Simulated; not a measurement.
A set of 12 reactions (group exchange), with CCSD(T)/CBS values in kJ/mol:

```json
{"reaction": "`FBN[CH2][SnH3]` + `C#CC` → `C#CBF` + `CN[CH2][SnH3]`", "ΔE": "141.8"}
{"reaction": "`O[Si](O)(Cl)[SiH](Cl)Cl` + `[SiH3]Cl` → `O[Si](O)(Cl)[SiH2]Cl` + `Cl[SiH2]Cl`", "ΔE": "-1.2"}
{"reaction": "`[OH][Zr]([OH])([SH])[Cl]` + `C#C` → `C#[C][Zr]([OH])([OH])[Cl]` + H₂S", "ΔE": "66.0"}
{"reaction": "`CBBN` + `COC` → `CBCOC` + `BN`", "ΔE": "-35.6"}
{"reaction": "`C[Se]C(O)O` + `[Cl][SnH3]` → `C[Se][SnH2][Cl]` + `OCO`", "ΔE": "-123.3"}
{"reaction": "`C[O][SbH][F]` + SiH₄ → `[F][SbH][SiH3]` + CH₃OH", "ΔE": "15.5"}
{"reaction": "`O=C=CS` + BH₃ → `BC=C=O` + H₂S", "ΔE": "-147.3"}
{"reaction": "`[GeH3][SiH2][GeH2][GeH3]` + `[SiH3][SiH2][SiH3]` → `[SiH3][SiH2][SiH2][GeH2][SiH2][GeH3]` + GeH₄", "ΔE": "3.3"}
{"reaction": "`OC(O)[SeH]` + `[NH2][Zn][OH]` → `[OH][Zn][SeH]` + `NC(O)O`", "ΔE": "-128.1"}
{"reaction": "`B[SiH](F)[SeH]` + `[F][InH][Cl]` → `[F][In]([Cl])[SeH]` + `B[SiH2]F`", "ΔE": "-20.7"}
{"reaction": "`N[Si](N)(F)F` + `N[SiH3]` → `N[SiH2][Si](N)(F)F` + NH₃", "ΔE": "93.7"}
{"reaction": "`BB[SiH](O)C=N` + `COC` → `N=C[SiH2]O` + `BBCOC`", "ΔE": "-1.1"}
```

Calculated with an electronic-structure code (gas phase, PBE0-D4/def2-TZVP geometries, no zero-point term in ΔE). CCSD(T)/CBS adds triple-zeta CCSD(T) − MP2 to the extrapolated MP2 energy (def2 sets, frozen cores). This one scheme is used for every species. DFT in def2-TZVPP. B3LYP here is the variant with VWN-RPA as its local correlation; programs differ in this. Elements past krypton have def2 core potentials. For Ge, In, Sb, Se, Sn, Zr outer-core shells are correlated without core-valence functions, which leaves a few kJ/mol of doubt a bond. Scalar relativity is left out up to krypton. Each species was taken in one conformer, which may not be the lowest. Close contacts that the SMILES don't draw, and that count in the energies: Se···B 2.25 Å in `B[SiH](F)[SeH]`.

Problem. Give the mean, mean absolute and largest difference (level minus CCSD(T)/CBS, kJ/mol) for: PBE-D4, PBE0-D4, ωB97X-V, PBE0, B3LYP, HF/def2-TZVPP, MP2/def2-TZVPP, SCS-MP2/def2-TZVPP, CCSD(T)/def2-TZVPP, HF/def2-QZVPP, MP2/def2-QZVPP, SCS-MP2/def2-QZVPP, HF/CBS(def2), MP2/CBS(def2). (Best estimate.)

Solution. The calculation gave: 
| level | mean | mean absolute | largest |
| --- | --- | --- | --- |
| PBE-D4 | 3.4 | 10.4 | 34.8 |
| PBE0-D4 | 1.0 | 6.8 | 21.8 |
| ωB97X-V | 1.3 | 2.6 | 11.8 |
| PBE0 | 1.4 | 6.8 | 19.0 |
| B3LYP | 1.6 | 3.6 | 15.2 |
| HF/def2-TZVPP | -6.0 | 14.5 | -62.7 |
| MP2/def2-TZVPP | 2.7 | 4.6 | 11.2 |
| SCS-MP2/def2-TZVPP | 2.1 | 5.5 | 9.5 |
| CCSD(T)/def2-TZVPP | 1.5 | 2.8 | 12.2 |
| HF/def2-QZVPP | -5.9 | 14.9 | -63.5 |
| MP2/def2-QZVPP | 1.9 | 3.5 | 8.3 |
| SCS-MP2/def2-QZVPP | 1.3 | 4.4 | 9.1 |
| HF/CBS(def2) | -5.9 | 15.0 | -63.6 |
| MP2/CBS(def2) | 1.3 | 3.6 | 6.0 |

The largest T1 diagnostic in the set is 0.017, for `BC=C=O` (customary mark 0.02).

CCSD(T)/CBS is a level of theory with its own doubt, and the functionals carry their triple-zeta basis error, so these figures describe this set and don't rank the functionals.

Wall times of runs on species here (3 to 20 atoms): PBE-D4/def2-TZVPP single point (46 runs), 0.2 to 12 s each on 2 to 6 threads, plus one NVIDIA H100 GPU for 5 of the runs; PBE0-D4/def2-TZVPP single point (46 runs), 0.25 to 13 s each on 2 to 6 threads, plus one NVIDIA H100 GPU for 5 of the runs; MP2/def2-QZVPP single point (32 runs), 3 to 60 s each on 2 to 6 threads, plus one NVIDIA H100 GPU for 7 of the runs; CCSD(T)/def2-QZVPP single point (11 runs), 3.1 to 87 s each on 2 to 4 threads, plus one NVIDIA H100 GPU for one of the runs; PBE0-D4/def2-TZVP relaxation (46 runs), 0.6 s to 1.8 min each on 2 to 6 threads, plus one NVIDIA H100 GPU for 7 of the runs; PBE0-D4/def2-TZVP vibrational analysis (34 runs), 2.9 s to 6.4 min each on 2 to 4 threads, plus one NVIDIA H100 GPU for one of the runs. They ran on various AMD EPYC, Arm Neoverse and Intel Xeon processors (where recorded). Some hosts and some GPUs were shared, and the program was a development build.
